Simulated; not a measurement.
Q: Fr7+, configuration [Hg]. All-electron calculation, non-relativistic Kohn-Sham, PBE, spin-polarised, spherical densities, point nucleus; relativity is left out, which matters for an element this heavy. Program: a radial shooting solver on a logarithmic mesh with Libxc functionals. Some entries of the table are withheld. Estimate them.

orbital  occ.  eigenvalue (hartree)  <1/r> (bohr^-1)
1s          2             -3288.367            86.44
2s          2             -565.0021            20.44
2p          6             -545.5361            20.49
3s          2             -141.0044            8.002
3p          6             -131.6113            7.963
3d         10             -114.0715            7.907
4s          2             -35.87904            3.576
4p          6             -31.64592            3.495
4d         10             -23.78887            3.334
4f         14             -13.00818            3.066
5s          2              -9.43675              (1)
5p          6              -7.89045              (2)
5d         10              -5.24812            1.302
6s          2              -3.39751           0.7350

A: 
(1) 5s <1/r> (bohr^-1): 1.605
(2) 5p <1/r> (bohr^-1): 1.512

Timing: the run behind this took 0.24 s on one thread (processor not recorded).
